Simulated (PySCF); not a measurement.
Isomers of [C3H8B]- (charge -1), mass 55.072 u with the commonest isotopes. Method used: PySCF, PBE0-D3(BJ)/def2-SVP geometry optimisation, gas phase. One conformer each, none proved a minimum here; rigid rotors. The geometries of the anions come from a basis without diffuse functions.

Question: Order these by out-of-plane moment Σ m c² = (Ia + Ib − Ic)/2, largest first.
A. `[CH2:1]=[CH:2][BH2-:3][CH3:4]` (charge -1) with C1–C2–B3–C4 -125°
B. `[BH3-]C1CC1`
C. `[BH3-:1][CH2:2][CH:3]=[CH2:4]` (charge -1) with B1–C2–C3–C4 115°
D. `[BH3-]/C=C/C`

Answer: B (11.19 u·Å²), C (10.49 u·Å²), A (9.23 u·Å²), D (3.61 u·Å²).

Question: Order these by radius of gyration √(Σ m r²/M), smallest first.
A. `[BH3-]/C=C\C`
B. `[CH2:1]=[CH:2][BH2-:3][CH3:4]` (charge -1) with C1–C2–B3–C4 -125°
C. `CC(=C)[BH3-]`
D. `C/C=C/[BH3-]`
E. `[BH3-]C1CC1`
F. `[BH3-:1][CH2:2][CH:3]=[CH2:4]` (charge -1) with B1–C2–C3–C4 115°

Answer: E (1.393 Å), C (1.462 Å), A (1.556 Å), F (1.589 Å), B (1.656 Å), D (1.676 Å).

Question: Order these by rotational constant B, largest first.
A. `[BH3-:1][CH2:2][CH:3]=[CH2:4]` (charge -1) with B1–C2–C3–C4 115°
B. `C1C(C1)[BH3-]`
C. `[BH3-]C(=C)C`
D. `[BH3-]/C=C/C`
E. `C(=C/[BH3-])/C`
F. `[CH2:1]=[CH:2][BH2-:3][CH3:4]` (charge -1) with C1–C2–B3–C4 -125°

Answer: C (7748 MHz), B (5962 MHz), E (4848 MHz), A (4050 MHz), F (3704 MHz), D (3534 MHz).

| SMILES | point group | Ia (u·Å²) | Ib (u·Å²) | Ic (u·Å²) | κ | μa (D) | μb (D) | μc (D) |
| --- | --- | --- | --- | --- | --- | --- | --- | --- |
| [BH3-]C1CC1 | Cs | 33.31 | 84.77 | 95.69 | -0.86 | 6.32 | 0.00 | 0.98 |
| [BH3-]/C=C/C | Cs | 15.33 | 142.99 | 151.09 | -0.99 | 7.72 | 0.65 | 0.00 |
| C=C[BH2-]C | C1 | 23.78 | 136.44 | 141.76 | -0.98 | 1.42 | 2.45 | 0.15 |
| [BH3-]CC=C | C1 | 24.70 | 124.79 | 128.50 | -0.99 | 6.05 | 1.92 | 0.80 |
| [BH3-]/C=C\C | Cs | 32.64 | 104.24 | 129.64 | -0.84 | 5.92 | 1.96 | 0.00 |
| [BH3-]C(=C)C | Cs | 56.02 | 65.23 | 114.05 | 0.45 | 5.46 | 0.23 | 0.00 |

Cost: 5 timed runs behind this (PBE0-D3(BJ)/def2-SVP geometry optimisation; inputs of 12 atoms) took 9.5 to 14 s of wall time each (median 12 s), on one thread (processor not recorded).
